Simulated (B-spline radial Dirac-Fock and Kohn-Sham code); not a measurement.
# Core and valence levels of Lr⁵⁴⁺

System: the Lr⁵⁴⁺ ion in the configuration [Kr] 4d10 4f3; nuclear rms radius 5.9465 fm (A = 266).

Level of theory: relaxed Dirac-Fock hole states (ΔSCF) with Breit and QED corrections and a finite nucleus; a radial atomic solver. The model has no electron correlation. Energies are counted from the vacuum level.

All terms are in eV, carry their sign (relaxation lowers the binding energy) and add up to the binding energy; ⟨r⟩ is the mean radius of the orbital in the initial state.

| subshell | −ε (Koopmans) | relaxation | Gaunt | retardation | QED | binding energy | ⟨r⟩ (bohr) |
| --- | --- | --- | --- | --- | --- | --- | --- |
| K (1s) | 156900.2 | -84.28 | -797.20 | 77.79 | -385.90 | 155710.6 | 0.011 |
| L1 (2s) | 33037.9 | -37.97 | -105.79 | 8.83 | -69.12 | 32833.8 | 0.047 |
| L2 (2p1/2) | 32060.9 | -44.66 | -174.97 | 14.92 | -9.91 | 31846.3 | 0.037 |
| L3 (2p3/2) | 25222.9 | -36.02 | -103.98 | 26.35 | -9.99 | 25099.2 | 0.049 |
| M1 (3s) | 10672.8 | -12.84 | -23.60 | 2.14 | -16.34 | 10622.2 | 0.123 |
| M2 (3p1/2) | 10227.8 | -14.37 | -37.46 | 2.57 | -2.89 | 10175.7 | 0.114 |
| M3 (3p3/2) | 8568.4 | -11.15 | -22.21 | 5.79 | -2.95 | 8537.9 | 0.135 |
| M4 (3d3/2) | 7894.7 | -14.09 | -16.71 | 1.64 | 0.93 | 7866.5 | 0.115 |
| M5 (3d5/2) | 7585.0 | -13.02 | -12.15 | 1.81 | 0.21 | 7561.9 | 0.121 |
| N1 (4s) | 4637.0 | -2.43 | -7.45 | 0.78 | -5.07 | 4622.8 | 0.254 |
| N2 (4p1/2) | 4428.9 | -2.66 | -11.41 | 0.86 | -0.86 | 4414.9 | 0.249 |
| N3 (4p3/2) | 3908.3 | -1.94 | -6.65 | 1.88 | -0.94 | 3900.7 | 0.281 |
| N4 (4d3/2) | 3587.6 | -2.26 | -4.79 | 0.57 | 0.25 | 3581.3 | 0.270 |
| N5 (4d5/2) | 3491.1 | -2.01 | -3.45 | 0.64 | 0.04 | 3486.4 | 0.278 |
| N6,7 (4f) | 3111.4 | -2.55 | -1.17 | 0.22 | 0.23 | 3108.2 | 0.255 |

For the deepest level, K (1s), the Breit terms make up -0.462 % of the binding energy, QED -0.248 % and orbital relaxation -0.054 %.

Going to the tabulated ground configuration of the next ion removes an electron from N6,7 (4f), computed at 3108.2 eV. NIST lists 3060 ± 150 eV as the ionisation energy of this species (theoretical), -48.17 eV from the computed value, within the stated uncertainty.
